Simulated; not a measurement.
## Nudged elastic band run: HfSi16H6Cl4

Input file:

```yaml
crystal:
  lattice:
    - [7.67918, 0.0, 0.0]
    - [3.83959, 6.650365, 0.0]
    - [0.0, 0.0, 20.868765]
  atoms:
    - { symbol: H, position: [0.1666667, 0.1666667, 0.0479185] }
    - { symbol: H, position: [0.6666667, 0.1666667, 0.0479185] }
    - { symbol: H, position: [0.1666667, 0.6666667, 0.0479185] }
    - { symbol: H, position: [0.6666667, 0.6666667, 0.0479185] }
    - { symbol: Si, position: [0.1666667, 0.1666667, 0.1197963] }
    - { symbol: Si, position: [0.6666667, 0.1666667, 0.1197963] }
    - { symbol: Si, position: [0.1666667, 0.6666667, 0.1197963] }
    - { symbol: Si, position: [0.6666667, 0.6666667, 0.1197963] }
    - { symbol: Si, position: [-0.16660348, 0.33261364, 0.157371] }
    - { symbol: Si, position: [0.33294169, 0.33368663, 0.15471057] }
    - { symbol: Si, position: [-0.16738011, 0.83321771, 0.15699213] }
    - { symbol: Si, position: [0.3348597, 0.83440137, 0.15826669] }
    - { symbol: Si, position: [-0.1595116, 0.30966393, 0.27017445] }
    - { symbol: Si, position: [0.33005088, 0.32767668, 0.2672657] }
    - { symbol: Si, position: [-0.15229861, 0.82636029, 0.2714071] }
    - { symbol: Si, position: [0.30893213, 0.82506839, 0.27371444] }
    - { symbol: Si, position: [-0.00825776, -0.00244102, 0.3258813] }
    - { symbol: Si, position: [0.5012903, -0.02126172, 0.27820067] }
    - { symbol: Si, position: [-0.00284892, 0.48836444, 0.30530682] }
    - { symbol: Si, position: [0.50542408, 0.48528596, 0.30560206] }
    - { symbol: H, position: [0.00842448, 0.48771809, 0.3771522] }
    - { symbol: H, position: [0.49770211, 0.48273316, 0.37755211] }
    - { symbol: Hf, position: [0.59062912, 0.08441047, 0.55934402] }
    - { symbol: Cl, position: [0.73019173, 0.29077824, 0.559616] }
    - { symbol: Cl, position: [0.27881155, 0.24836781, 0.51023557] }
    - { symbol: Cl, position: [0.79571981, -0.20714859, 0.5030257] }
    - { symbol: Cl, position: [0.55538645, 0.00446819, 0.66369813] }
basis:
  ecutwfc: 420.0
kpoints:
  mp_grid: { grid: [2, 2, 1] }
hamiltonian:
  xc: pbe
  pseudopotentials: { kind: paw, paw: { folder: soft_1 } }
scf:
  occupations: { method: fermi_dirac, width: 0.05 }
  lower_state_search: "off"
neb:
  images: 5
  f_tol: 0.03
  initial_path: idpp
  max_iterations: 46
  optimiser: fire
  spring: 2.0
  constraints: [{ sites: [0, 1, 2, 3, 4, 5, 6, 7] }]
  final_atoms:
    - { symbol: H, position: [0.16666666, 0.16666666, 0.0479185] }
    - { symbol: H, position: [0.66666664, 0.16666666, 0.0479185] }
    - { symbol: H, position: [0.16666666, 0.66666663, 0.0479185] }
    - { symbol: H, position: [0.66666664, 0.66666663, 0.0479185] }
    - { symbol: Si, position: [0.16666666, 0.16666666, 0.11979626] }
    - { symbol: Si, position: [0.66666664, 0.16666666, 0.11979626] }
    - { symbol: Si, position: [0.16666666, 0.66666663, 0.11979626] }
    - { symbol: Si, position: [0.66666664, 0.66666663, 0.11979626] }
    - { symbol: Si, position: [-0.16630486, 0.33295351, 0.15633184] }
    - { symbol: Si, position: [0.33392758, 0.33275099, 0.15677044] }
    - { symbol: Si, position: [-0.16713536, 0.83263641, 0.15421986] }
    - { symbol: Si, position: [0.33293183, 0.83526626, 0.15889774] }
    - { symbol: Si, position: [-0.16816126, 0.33679297, 0.26941859] }
    - { symbol: Si, position: [0.34000574, 0.3290013, 0.26971507] }
    - { symbol: Si, position: [-0.17195342, 0.82929, 0.2656402] }
    - { symbol: Si, position: [0.34059979, 0.84124105, 0.27410597] }
    - { symbol: Si, position: [-0.00526483, -0.00350248, 0.29952691] }
    - { symbol: Si, position: [0.51089354, 0.00470105, 0.31673592] }
    - { symbol: Si, position: [0.00528265, 0.49796312, 0.3049947] }
    - { symbol: Si, position: [0.49852889, 0.50393447, 0.3064618] }
    - { symbol: H, position: [-0.00126113, 0.50492246, 0.37679126] }
    - { symbol: H, position: [0.50427075, 0.49650753, 0.37837795] }
    - { symbol: Hf, position: [0.5807437, 0.02760715, 0.44827136] }
    - { symbol: Cl, position: [0.94667871, -0.0191452, 0.40234806] }
    - { symbol: Cl, position: [0.25430213, 0.11425881, 0.47345639] }
    - { symbol: Cl, position: [0.76521252, -0.28312428, 0.49673519] }
    - { symbol: Cl, position: [0.58869807, 0.28900931, 0.50293216] }
  order_check: true
```

Run as:

```bash
$ dft run input.yaml --threads 2 --pin off --max-ram 5120MiB --backend cpu --events-out ev --progress --plain --runs-dir out
```

Output, in part (warnings, iteration lines):

```
NEB end point (image 0): max|allowed force component| = 2.320e-2 eV/Å (the criterion of neb.relax_end_points is 1.000e-2)
NEB end point (image 6): max|allowed force component| = 1.073e-2 eV/Å (the criterion of neb.relax_end_points is 1.000e-2)
NEB iter   1: max|band force component| = 3.542e0 eV/Å  barrier→ = 1.4010 eV  barrier← = 2.5861 eV  Δτ_max = 0.0568 Å  (94 SCF iters)
NEB iter   2: max|band force component| = 1.678e0 eV/Å  barrier→ = 1.1278 eV  barrier← = 2.3129 eV  Δτ_max = 0.0860 Å  (53 SCF iters)
NEB iter   3: max|band force component| = 9.421e-1 eV/Å  barrier→ = 0.9922 eV  barrier← = 2.1773 eV  Δτ_max = 0.0144 Å  (54 SCF iters)
NEB iter   4: max|band force component| = 8.933e-1 eV/Å  barrier→ = 0.9537 eV  barrier← = 2.1388 eV  Δτ_max = 0.0285 Å  (41 SCF iters)
NEB iter   5: max|band force component| = 8.297e-1 eV/Å  barrier→ = 0.8963 eV  barrier← = 2.0814 eV  Δτ_max = 0.0415 Å  (45 SCF iters)
NEB iter   6: max|band force component| = 7.498e-1 eV/Å  barrier→ = 0.8284 eV  barrier← = 2.0135 eV  Δτ_max = 0.0522 Å  (46 SCF iters)
NEB iter   7: max|band force component| = 6.798e-1 eV/Å  barrier→ = 0.7406 eV  barrier← = 1.9257 eV  Δτ_max = 0.0602 Å  (47 SCF iters)
NEB iter   8: max|band force component| = 5.681e-1 eV/Å  barrier→ = 0.6394 eV  barrier← = 1.8245 eV  Δτ_max = 0.0658 Å  (46 SCF iters)
[... lines left out ...]
Error: NEB band did not converge after 46 iterations: max|band force component| = 1.73e0 eV/Å (threshold 3.0e-2); raise `neb.max_iterations` in a new run, which can start from the last band evaluated (`neb.initial_path`, with `crystal.atoms` and `neb.final_atoms` set to its first and last images), …
```

It did not converge within its limit. The band didn't meet its force threshold, so its energies are provisional: the largest band force was still 1.73 eV/Å, and over the last iterations the top moved between 0.21 and 0.29 eV. Neighbouring images lie up to 1.9 Å apart, so the band is torn or far too coarse. Limits of this set-up: coarse k mesh, slab without dipole correction, no dispersion correction for a molecule that may bind weakly.

Final band (atoms are numbered from 1 in the order of the input):

```csv
image,path coordinate (Å),energy (eV),Si17–Cl24 (Å),Si18–Hf23 (Å)
0,0.00,0.000,5.33,6.01
1,1.06,0.031,4.60,5.71
2,2.10,0.114,3.93,5.49
3,3.16,0.285,4.52,4.94
4,5.07,-0.140,3.67,3.64
5,6.84,-0.907,2.37,2.97
6,8.54,-1.185,2.19,2.82
```

Time of the run: 43 min on 2 threads of Arm Neoverse V2, on a shared host, peak memory 2.6 GiB.
